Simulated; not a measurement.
`F[SiH](Cl)C(F)(F)F` + `[OH][GeH3]` → `F[SiH](Cl)[O][GeH3]` + `FC(F)F` at 500 K and 1 bar (ligand exchange at the Si–C bond).

Computed with an electronic-structure code on PBE0-D4/def2-TZVP structures; ΔE is electronic, products minus reactants. CCSD(T)/CBS is the MP2 limit (def2-TZVPP, def2-QZVPP) plus CCSD(T) − MP2 in def2-TZVPP, frozen cores. This one scheme is used for every species. For Ge outer-core shells are correlated without core-valence functions, which leaves a few kJ/mol of doubt a bond. Scalar relativity is left out up to krypton. Each species was taken in one conformer, which may not be the lowest.

| species | CCSD(T)/CBS energy (Eh) | H − E (kJ/mol) | S (J/(mol·K)) |
| --- | --- | --- | --- |
| `F[SiH](Cl)C(F)(F)F` | -1186.79275 | 122.2 | 441.6 |
| `[OH][GeH3]` | -2153.69723 | 124.0 | 309.0 |
| `F[SiH](Cl)[O][GeH3]` | -3002.53092 | 159.9 | 456.8 |
| `FC(F)F` | -338.02896 | 90.5 | 290.1 |

H − E and S are ideal-gas, rigid-rotor, harmonic terms from PBE0-D4/def2-TZVP, for one conformer and one mirror image of each species. 1 Eh = 2625.50 kJ/mol, R = 8.31446 J/(mol·K).

By hand: ΔE, ΔH, ΔS and ΔG.

ΔE = (-3002.53092) + (-338.02896) − (-1186.79275) − (-2153.69723) = -0.06990 Eh = -183.5 kJ/mol. Δ(H − E) = 159.9 + 90.5 − 122.2 − 124.0 = 4.2, so ΔH = -179.3 kJ/mol. ΔS = 456.8 + 290.1 − 441.6 − 309.0 = -3.7 J/(mol·K). ΔG = -179.3 − 500 × (-3.7)/1000 = -177.5 kJ/mol.

By hand: the equilibrium constant, and the temperature at which ΔG would vanish if ΔH and ΔS stayed fixed.

log₁₀ K = −ΔG/(RT ln 10) = 18.5. ΔG = 0 at ΔH/ΔS = 48459 K, far beyond where these terms or the molecules hold.

The number of gas molecules stays the same, so ΔS is small and ΔH decides. A doubt of 5 kJ/mol in ΔE shifts log₁₀ K by 0.5 here. Other conformers and mirror images would add mixing entropy, several J/(mol·K) or more a flexible species. Modes under 60 cm⁻¹, often nearly free rotors, make the harmonic entropy too high. These are equilibria of isolated gas molecules and say nothing of rates. Largest T1 diagnostic: 0.012 (customary marks: 0.02 for closed shells, 0.045 for open ones).

Wall times of runs on species here (5 to 9 atoms): PBE0-D4/def2-TZVPP single point (4 runs), 0.4 to 4.1 s each; PBE0-D4/def2-TZVP relaxation (4 runs), 2.2 to 44 s each; MP2/def2-QZVPP single point (2 runs), 21 to 22 s each; CCSD(T)/def2-QZVPP single point (2 runs), 29 to 44 s each; PBE0-D4/def2-TZVP vibrational analysis (4 runs), 11 s to 2.7 min each; CCSD(T)/def2-TZVPP single point (4 runs), 2.5 s to 5.8 min each. They ran on 4 threads of Arm Neoverse V2 or Intel Xeon 6975P-C (where recorded). Some hosts were shared with other jobs. The program was a development build.
